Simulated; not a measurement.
Reactions of ClF$_{2}$HSSi, SMILES `F[Si](F)(S)Cl`.

Isolated molecules relaxed with PBE0-D4/def2-TZVP; ΔE leaves out vibrations. CCSD(T)/CBS is the MP2 limit (def2-TZVPP, def2-QZVPP) plus CCSD(T) − MP2 in def2-TZVPP, frozen cores. This one scheme is used for every species, atoms too. Functionals use def2-TZVPP. No spin–orbit coupling; open shells (•) take unrestricted orbitals. Elements past krypton have def2 core potentials. For Br, Ge, Hf outer-core shells are correlated without core-valence functions, so the limit isn't a true one: a few kJ/mol of doubt a bond, and 10 to 20 or more in all where bonds break to atoms. Scalar relativity is left out up to krypton. One conformer a species, not always the lowest.

```json
{"reaction": "`F[Si](F)(S)Cl` + `C=C(Cl)Br` → `F[Si](F)(Cl)Br` + `C=C(S)Cl`", "CCSD(T)/CBS(def2) (kcal/mol)": "-11.6"}
{"reaction": "`F[Si](F)(S)Cl` + `[F][GeH3]` → `F[SiH](F)S` + `[F][GeH2][Cl]`", "CCSD(T)/CBS(def2) (kcal/mol)": "?"}
{"reaction": "`F[Si](F)(S)Cl` + `COCS` → `CO[Si](F)(S)Cl` + `FCS`", "CCSD(T)/CBS(def2) (kcal/mol)": "12.1"}
{"reaction": "`F[Si](F)(S)Cl` + `O[BH][GeH3]` → `F[Si](F)(Cl)[GeH3]` + `OBS`", "CCSD(T)/CBS(def2) (kcal/mol)": "-9.0"}
{"reaction": "`F[Si](F)(S)Cl` + `C#C[SiH2][GeH3]` → `C#C[Si](F)(F)Cl` + `S[SiH2][GeH3]`", "CCSD(T)/CBS(def2) (kcal/mol)": "-0.4"}
{"reaction": "`F[Si](F)(S)Cl` + `[NH2][Hf]([NH2])([F])[Cl]` → `F[Si](F)(F)S` + `[NH2][Hf]([NH2])([Cl])[Cl]`", "CCSD(T)/CBS(def2) (kcal/mol)": "?"}
{"reaction": "`F[Si](F)(S)Cl` + `[NH2][GeH2][Cl]` → `F[Si](F)(Cl)[NH][GeH2][Cl]` + H₂S", "CCSD(T)/CBS(def2) (kcal/mol)": "?"}
{"reaction": "`F[Si](F)(S)Cl` + `[SH][GeH2][Cl]` → `F[Si](F)(Cl)[S][GeH2][Cl]` + H₂S", "CCSD(T)/CBS(def2) (kcal/mol)": "-1.4"}
{"reaction": "`F[Si](F)(S)Cl` + H• → `F[Si](F)([S])Cl`• + H₂", "CCSD(T)/CBS(def2) (kcal/mol)": "-13.9"}
```

Problem. Fill in the missing values. (An estimate is asked.)

Solution. The program gave: `F[Si](F)(S)Cl` + `[F][GeH3]` → `F[SiH](F)S` + `[F][GeH2][Cl]`: +4.7 kcal/mol; `F[Si](F)(S)Cl` + `[NH2][Hf]([NH2])([F])[Cl]` → `F[Si](F)(F)S` + `[NH2][Hf]([NH2])([Cl])[Cl]`: -10.4 kcal/mol; `F[Si](F)(S)Cl` + `[NH2][GeH2][Cl]` → `F[Si](F)(Cl)[NH][GeH2][Cl]` + H₂S: -5.9 kcal/mol.

Largest T1 diagnostic: 0.014, for `[NH2][Hf]([NH2])([F])[Cl]`.

Wall-clock times of runs on species here (2 to 10 atoms): PBE0-D4/def2-TZVPP single point (26 runs), 0.05 to 11 s each on 2 to 4 threads, plus one NVIDIA H100 GPU for 3 of the runs; MP2/def2-QZVPP single point (23 runs), 3.2 to 52 s each on 2 to 4 threads, plus one NVIDIA H100 GPU for 3 of the runs; PBE0-D4/def2-TZVP relaxation (26 runs), 0.15 to 97 s each on 2 to 4 threads, plus one NVIDIA H100 GPU for 3 of the runs; PBE0-D4/def2-TZVP vibrational analysis (22 runs), 0.15 s to 4.4 min each on 2 to 4 threads. They ran on various AMD EPYC, Arm Neoverse and Intel Xeon processors (where recorded). Some hosts and some GPUs were shared, and the program was a development build.
